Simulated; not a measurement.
Am59+, 36 electrons, occupied as [Kr] (the NIST ground configuration).

Calculated with a radial shooting solver on a logarithmic mesh with Libxc functionals: Dirac Kohn-Sham, exchange-only PBE, spin-unpolarised, spherical densities, finite nucleus; Fermi nuclear charge, rms radius 5.9048 fm.

Energy parts (eV):
total: -753211.76
kinetic: 955535.78
electron-nucleus: -1830713.56
Hartree: 131938.09
exchange: -9972.08

Orbitals (lengths in bohr, moments of r in powers of bohr; r(max) is where P^2 peaks; r(90%) holds 90 % of the orbital's charge):
orbital,occ.,eigenvalue (eV),r(max),<1/r>,<r^4>,r(90%),small-component weight
1s1/2,2,-128519.0,0.007664,129.8,1.653e-07,0.0242,1.37e-01
2s1/2,2,-27075.44,0.04620,33.10,0.00002191,0.0852,3.26e-02
2p1/2,2,-26293.04,0.03265,33.10,0.00001237,0.0736,3.28e-02
2p3/2,4,-21790.58,0.04196,23.68,0.00002460,0.0876,2.74e-02
3s1/2,2,-9314.971,0.1297,12.19,0.0007326,0.204,1.16e-02
3p1/2,2,-8964.561,0.1197,12.11,0.0006119,0.196,1.15e-02
3p3/2,4,-7881.874,0.1376,9.618,0.0009838,0.220,1.00e-02
3d3/2,4,-7342.115,0.1053,9.495,0.0006034,0.196,9.83e-03
3d5/2,6,-7123.441,0.1100,9.010,0.0006891,0.202,9.45e-03
4s1/2,2,-4446.883,0.2745,5.814,0.01043,0.393,5.20e-03
4p1/2,2,-4290.007,0.2684,5.738,0.009979,0.390,5.12e-03
4p3/2,4,-3922.765,0.2963,4.870,0.01415,0.425,4.62e-03
4d3/2,0,-3686.595,0.2784,4.752,0.01238,0.413,4.45e-03
4d5/2,0,-3611.608,0.2857,4.580,0.01352,0.422,4.33e-03
5s1/2,0,-2594.580,0.4862,3.356,0.08110,0.651,2.89e-03

The highest occupied level is 4p3/2 at -3922.8 eV. Summed over all electrons, <r^2> = 1.149 bohr^2, which gives a Langevin (diamagnetic) susceptibility term of -0.91 x 10^-6 cm^3/mol. The electron density at the nucleus is 7.889e+06 e/bohr^3.

Cost: the calculation behind this took 0.09 s (wall time) on one thread (processor not recorded).
